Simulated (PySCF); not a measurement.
A species of formula C10H10 has this rotational fingerprint, computed with PBE0-D3(BJ)/def2-SVP geometry optimisation, gas phase (PySCF 2.14.0):

| Quantity | Value |
| --- | --- |
| Rotational constants | A = 1758, B = 1491, C = 921.8 MHz |
| Dipole components | \|μa\| = 0.87 D, \|μb\| = 0.16 D, \|μc\| = 0.00 D |
| Inertial defect | -78.10 u·Å² |
| κ | 0.36 |

Question: Which candidate fits, each taken in the one conformer that was computed?
A. `C#CC1=CC=CC12CCC2`
B. 1-methyl-1H-indene (`C[C@H]1C=Cc2ccccc21`)
C. `[CH:1]1=[CH:2][c:3]2[cH:4][cH:5][cH:6][cH:7][c:8]2[CH2:9][CH2:10]1` with C1–C2–C3–C4 -164°, C7–C8–C9–C10 148°, C8–C9–C10–C1 47°, C2–C1–C10–C9 -30° (1,2-dihydronaphthalene)
D. `CC#Cc1ccc(C)cc1`
E. `[CH2:1]=[CH:2][c:3]1[cH:4][cH:5][c:6]([CH:7]=[CH2:8])[cH:9][cH:10]1` with C1–C2–C3–C4 180°, C5–C6–C7–C8 0°
F. `CC#C[C@@H]1CC12C=CC=C2`

Answer: A. It is C#CC1=CC=CC12CCC2, an asymmetric top, point group Cs. The candidates at the same level (rigid rotor, commonest isotopes):

| SMILES | A (MHz) | B (MHz) | C (MHz) | μa (D) | μb (D) | μc (D) | Δ (u·Å²) | point group | rotor |
| --- | --- | --- | --- | --- | --- | --- | --- | --- | --- |
| C#CC1=CC=CC12CCC2 | 1758 | 1491 | 921.8 | 0.87 | 0.16 | 0.00 | -78.10 | Cs | asymmetric top |
| CC#Cc1ccc(C)cc1 | 5351 | 582.7 | 529.0 | 0.03 | 0.01 | 0.06 | -6.37 | – | near-prolate asymmetric top |
| C=Cc1ccc(C=C)cc1 | 4748 | 700.2 | 610.2 | 0.00 | 0.00 | 0.00 | 0.00 | C2h | near-prolate asymmetric top |
| CC#C[C@@H]1CC12C=CC=C2 | 2902 | 769.3 | 671.3 | 0.96 | 0.36 | 0.23 | -78.20 | C1 | near-prolate asymmetric top |
| C[C@H]1C=Cc2ccccc21 | 2595 | 1248 | 884.7 | 0.71 | 0.25 | 0.07 | -28.50 | C1 | asymmetric top |
| C1=Cc2ccccc2CC1 | 2928 | 1177 | 862.1 | 0.54 | 0.34 | 0.06 | -15.64 | C1 | asymmetric top |

`CC#Cc1ccc(C)cc1` has A 204 % too high; `C[C@H]1C=Cc2ccccc21` has A 48 % too high; `C=Cc1ccc(C=C)cc1` has A 170 % too high; `CC#C[C@@H]1CC12C=CC=C2` has A 65 % too high; `C1=Cc2ccccc2CC1` has A 67 % too high. In the right answer the mirror of this Cs structure is the ab plane, so μc vanishes by symmetry. No structure here is proved a minimum.

Run times: 6 timed runs behind this (PBE0-D3(BJ)/def2-SVP geometry optimisation; inputs of 20 atoms) needed 40 s to 2.5 min of wall time each (median 2 min), on one thread of various Arm Neoverse and Intel Xeon processors (where recorded). Some hosts were shared with other jobs.
